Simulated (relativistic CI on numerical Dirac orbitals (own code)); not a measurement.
**Slater and spin-orbit integrals, Ds LXXXVIII**

Method of calculation: Dirac-Coulomb-Breit CI, KLI orbitals optimised for each configuration, a model potential for QED, unscaled Slater integrals (own radial code, finite nucleus).

Slater integrals F^k, G^k are unscaled and averaged over j, outside the closed core [Ne]; ζ comes from projecting the Hamiltonian with its Breit term on Σ l·s of the shell.

- 3s2 3p6 3d5: F^2(3d,3d) = 977830, F^4(3d,3d) = 631350, ζ(3d) = 1.4811e+06 cm⁻¹; <r>(3d) = 0.1042, <r^2>(3d) = 0.01259 (bohr units).
- 3s2 3p5 3d6: ζ(3p) = 1.3692e+07, F^2(3d,3d) = 977250, F^4(3d,3d) = 630950, F^2(3p,3d) = 858040, G^1(3p,3d) = 917810, G^3(3p,3d) = 607540, ζ(3d) = 1.475e+06 cm⁻¹; <r>(3p) = 0.1121, <r^2>(3p) = 0.01481, <r>(3d) = 0.1043, <r^2>(3d) = 0.0126 (bohr units).
- 3s2 3p4 3d7: F^2(3p,3p) = 835520, ζ(3p) = 1.3694e+07, F^2(3d,3d) = 976640, F^4(3d,3d) = 630540, F^2(3p,3d) = 857790, G^1(3p,3d) = 917900, G^3(3p,3d) = 607500, ζ(3d) = 1.4689e+06 cm⁻¹; <r>(3p) = 0.1122, <r^2>(3p) = 0.01482, <r>(3d) = 0.1043, <r^2>(3d) = 0.01261 (bohr units).

Problem. Give the Racah parameters of the d shell in 3s2 3p6 3d5.

Solution. B = F²/49 − 5F⁴/441 = 12797 cm⁻¹ and C = 35F⁴/441 = 50107 cm⁻¹.

Averages of the first 10 configurations, taken without configuration mixing, which lowers the lowest level and can move excited configurations by several eV; other configurations of the list can lie among them:

```tsv
Configuration	Parity	States	Average energy above the lowest level (eV)
3s2 3p6 3d5	even	252	927.1
3s2 3p5 3d6	odd	1260	2613.1
3s2 3p4 3d7	even	1800	4313.1
3s 3p6 3d6	even	420	4750.8
3p6 3d7	even	120	8594.1
3s 3p5 3d7	odd	1440	6434.0
3s2 3p6 3d4 4s	even	420	5344.7
3s2 3p6 3d4 4p	odd	1260	6166.3
3s2 3p4 3d6 4s	even	6300	8702.9
3s2 3p5 3d5 4s	odd	3024	7016.8
```

Time and hardware: the calculation behind this needed 1.8 s (wall time) on one thread (processor not recorded).
